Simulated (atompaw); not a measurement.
**Pr: PAW (atompaw) pseudisation with PBE, scalar-relativistic reference atom.**

atompaw 4.2.0.5 input, output lines left out:

```
Pr 59
GGA-PBE scalarrelativistic loggrid 2001 logderivrange -5 5 251
6 6 5 4 0 0
6 0 1
6 1 0
5 2 0
4 3 3
0 0 0
c
c
c
c
v
v
c
c
c
v
v
c
c
v
v
3
3.00 2.55 2.30 2.50
n
n
y
0.75
n
y
2.35
n
custom rrkj gramschmidtortho besselshape
bessel
1.65
3.00
3.00
2.75
3.00
3.00
1.35
1.35
```

All-electron outer shells of the reference configuration (PBE, scalar-relativistic, ld1.x):

```json
{"shell": "4p", "level (eV)": "-221.00", "outermost node (bohr)": "0.32", "outermost maximum (bohr)": "0.60"}
{"shell": "4d", "level (eV)": "-116.28", "outermost node (bohr)": "0.30", "outermost maximum (bohr)": "0.64"}
{"shell": "5s", "level (eV)": "-44.88", "outermost node (bohr)": "0.74", "outermost maximum (bohr)": "1.35"}
{"shell": "5p", "level (eV)": "-27.32", "outermost node (bohr)": "0.79", "outermost maximum (bohr)": "1.53"}
{"shell": "6s", "level (eV)": "-8.08", "outermost node (bohr)": "1.80", "outermost maximum (bohr)": "3.61"}
{"shell": "5d", "level (eV)": "-7.34", "outermost node (bohr)": "0.90", "outermost maximum (bohr)": "2.19"}
{"shell": "4f", "level (eV)": "-7.03", "outermost node (bohr)": "–", "outermost maximum (bohr)": "0.69"}
{"shell": "6p", "level (eV)": "-5.20", "outermost node (bohr)": "2.14", "outermost maximum (bohr)": "4.53"}
```

Q: Is a potential produced?

A: No. atompaw 4.2.0.5 stopped with "atompaw: The overlap operator has at least one negative eigenvalue!": the overlap operator built from these waves and projectors is not positive definite.

The atompaw run behind this lasted 37 s of wall time on one thread (processor not recorded).
